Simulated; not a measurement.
The iron ion Fe3+, configuration [Ar] 3d5 (the NIST ground configuration). All-electron calculation, non-relativistic Kohn-Sham, XLYP, spin-polarised, spherical densities, point nucleus; open shells are filled with parallel spins first. Program: a radial shooting solver on a logarithmic mesh with Libxc functionals.

Normalised radial functions P(r) = r R(r), r in bohr:

```
   r/bohr * 2p down, o 3p up (the largest magnitude, 2, reaches the edge; | marks zero, & curves that meet)
 0.003977                             &
 0.005097                             &
 0.006479                             &
 0.008237                             &
  0.01047                             o*
  0.01331                             o*
  0.01692                             |o*
  0.02169                             |o *
  0.02757                             |o  *
  0.03505                             | o   *
  0.04455                             |  o    *
  0.05664                             |   o      *
    0.072                             |    o         *
  0.09226                             |      o           *
   0.1173                             |       o              *
   0.1491                             |       o                 *
   0.1895                             |      o                   *
    0.241                             |   o                    *
   0.3063                            o|                   *
   0.3894                       o     |             *
    0.499                 o           |       *
   0.6344              o              |  *
   0.8064              o              |*
    1.025                 o           *
    1.303                     o       *
    1.657                         o   *
    2.123                           o *
    2.699                             &
    3.431                             &
```

2p down: eigenvalue -732.34 eV, 0 radial nodes, <r> = 0.236 bohr, 90 % of the charge inside 0.387 bohr. 3p up: eigenvalue -98.326 eV, 1 radial node at r = 0.299 bohr, <r> = 0.846 bohr, 90 % of the charge inside 1.30 bohr.

The calculation behind this needed 0.13 s of wall time on one thread (processor not recorded).
